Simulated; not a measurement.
All-electron atom: Bh II in [Rn] 5f14 6d4 7s2.

Method: Dirac Kohn-Sham, PBE, spin-unpolarised, spherical densities, point nucleus; open shells fill j = l - 1/2 first; computed with a radial shooting solver on a logarithmic mesh with Libxc functionals.

Energy parts (hartree):
part                        energy
total                  -41885.1370
kinetic                 57886.7344
electron-nucleus      -114248.0807
Hartree                 15118.3627
exchange-correlation     -642.1534

Orbitals (lengths in bohr, moments of r in powers of bohr; r(max) is where P^2 peaks):
[
 {"orbital": "1s1/2", "occ.": "2", "eigenvalue (hartree)": "-6253.805", "r(max)": "0.005883"},
 {"orbital": "2s1/2", "occ.": "2", "eigenvalue (hartree)": "-1243.117", "r(max)": "0.03761"},
 {"orbital": "2p1/2", "occ.": "2", "eigenvalue (hartree)": "-1202.644", "r(max)": "0.02535"},
 {"orbital": "2p3/2", "occ.": "4", "eigenvalue (hartree)": "-893.1964", "r(max)": "0.03652"},
 {"orbital": "3s1/2", "occ.": "2", "eigenvalue (hartree)": "-328.5464", "r(max)": "0.1077"},
 {"orbital": "3p1/2", "occ.": "2", "eigenvalue (hartree)": "-310.5164", "r(max)": "0.09868"},
 {"orbital": "3p3/2", "occ.": "4", "eigenvalue (hartree)": "-236.4441", "r(max)": "0.1205"},
 {"orbital": "3d3/2", "occ.": "4", "eigenvalue (hartree)": "-210.3928", "r(max)": "0.09143"},
 {"orbital": "3d5/2", "occ.": "6", "eigenvalue (hartree)": "-197.0845", "r(max)": "0.09686"},
 {"orbital": "4s1/2", "occ.": "2", "eigenvalue (hartree)": "-91.35865", "r(max)": "0.2386"},
 {"orbital": "4p1/2", "occ.": "2", "eigenvalue (hartree)": "-82.96665", "r(max)": "0.2337"},
 {"orbital": "4p3/2", "occ.": "4", "eigenvalue (hartree)": "-62.25883", "r(max)": "0.2740"},
 {"orbital": "4d3/2", "occ.": "4", "eigenvalue (hartree)": "-49.77080", "r(max)": "0.2601"},
 {"orbital": "4d5/2", "occ.": "6", "eigenvalue (hartree)": "-46.28618", "r(max)": "0.2707"},
 {"orbital": "4f5/2", "occ.": "6", "eigenvalue (hartree)": "-29.85233", "r(max)": "0.2230"},
 {"orbital": "4f7/2", "occ.": "8", "eigenvalue (hartree)": "-28.84794", "r(max)": "0.2275"},
 {"orbital": "5s1/2", "occ.": "2", "eigenvalue (hartree)": "-22.62568", "r(max)": "0.4792"},
 {"orbital": "5p1/2", "occ.": "2", "eigenvalue (hartree)": "-19.04494", "r(max)": "0.4865"},
 {"orbital": "5p3/2", "occ.": "4", "eigenvalue (hartree)": "-13.35522", "r(max)": "0.5642"},
 {"orbital": "5d3/2", "occ.": "4", "eigenvalue (hartree)": "-8.30453", "r(max)": "0.5884"},
 {"orbital": "5d5/2", "occ.": "6", "eigenvalue (hartree)": "-7.48449", "r(max)": "0.6113"},
 {"orbital": "5f5/2", "occ.": "6", "eigenvalue (hartree)": "-1.70186", "r(max)": "0.6808"},
 {"orbital": "5f7/2", "occ.": "8", "eigenvalue (hartree)": "-1.55200", "r(max)": "0.6949"},
 {"orbital": "6s1/2", "occ.": "2", "eigenvalue (hartree)": "-3.89507", "r(max)": "0.9754"},
 {"orbital": "6p1/2", "occ.": "2", "eigenvalue (hartree)": "-2.72570", "r(max)": "1.040"},
 {"orbital": "6p3/2", "occ.": "4", "eigenvalue (hartree)": "-1.70483", "r(max)": "1.246"},
 {"orbital": "6d3/2", "occ.": "4", "eigenvalue (hartree)": "-0.49711", "r(max)": "1.591"},
 {"orbital": "6d5/2", "occ.": "0", "eigenvalue (hartree)": "-0.43100", "r(max)": "1.695"},
 {"orbital": "7s1/2", "occ.": "2", "eigenvalue (hartree)": "-0.54049", "r(max)": "2.370"}
]

The highest occupied level is 6d3/2 at -13.527 eV. The density falls to 0.001 e/bohr^3 at r = 4.36 bohr. Summed over all electrons, <r^2> = 71.43 bohr^2, which gives a Langevin (diamagnetic) susceptibility term of -56.6 x 10^-6 cm^3/mol.

The run behind this needed 0.21 s (wall time) on one thread (processor not recorded).
